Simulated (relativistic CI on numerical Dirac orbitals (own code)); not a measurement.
# Md83+: q coefficients and field-shift factors

Method of calculation: Dirac-Coulomb-Breit CI, KLI orbitals optimised for each configuration, derivatives by finite differences, unscaled Slater integrals, QED left out (own radial code, finite nucleus).

Configurations in the expansion (outside the closed core [Ne]): 3s²3p⁶, 3s²3p⁵3d, 3s²3p⁴3d², 3s3p⁶3d, 3p⁶3d², 3s3p⁵3d², 3s²3p⁴3d4s, 3s²3p⁴3d4p. Levels of other configurations are missing.

With x = (α/α₀)² − 1 an excitation energy changes as ω = ω₀ + qx; K = 2q/ω₀ is the relative enhancement. Terms are leading LS components, so labels can repeat. The field-shift factor is F = δν/δ⟨r²⟩ for the transition from the lowest level.

Lowest level 3s²3p⁶ ¹S0.

| Level | ω₀ (cm⁻¹) | q (cm⁻¹) | K | F (GHz/fm²) |
| --- | --- | --- | --- | --- |
| 3s²3p⁵3d ³P°0 | 2982224 | 304800 | 0.204 | 219 |
| 3s²3p⁵3d ³P°1 | 3134541 | 313000 | 0.2 | 228 |
| 3s²3p⁵3d ³F°3 | 3151662 | 277200 | 0.176 | 235 |
| 3s²3p⁵3d ³D°2 | 3208216 | 296700 | 0.185 | 229 |
| 3s²3p⁵3d ³F°4 | 5722831 | 3.044e+06 | 1.06 | 586 |
| 3s²3p⁵3d ¹D°2 | 5790005 | 3.068e+06 | 1.06 | 559 |
| 3s²3p⁵3d ³D°3 | 5921331 | 3.07e+06 | 1.04 | 569 |
| 3s²3p⁴3d² ⁵D0 | 6077287 | 656400 | 0.216 | 526 |
| 3s²3p⁴3d² ⁵D1 | 6192984 | 664000 | 0.214 | 515 |
| 3s²3p⁴3d² ³F3 | 6201653 | 633100 | 0.204 | 532 |
| 3s²3p⁴3d² ³F2 | 6240262 | 659500 | 0.211 | 512 |
| 3s²3p⁴3d² ³G4 | 6253157 | 615200 | 0.197 | 533 |
| 3s²3p⁵3d ¹P°1 | 6277874 | 3.101e+06 | 0.988 | 562 |

At this charge energies of transitions that change n are usually good to better than 1 %, and those within a shell (Δn = 0) to a few per cent.
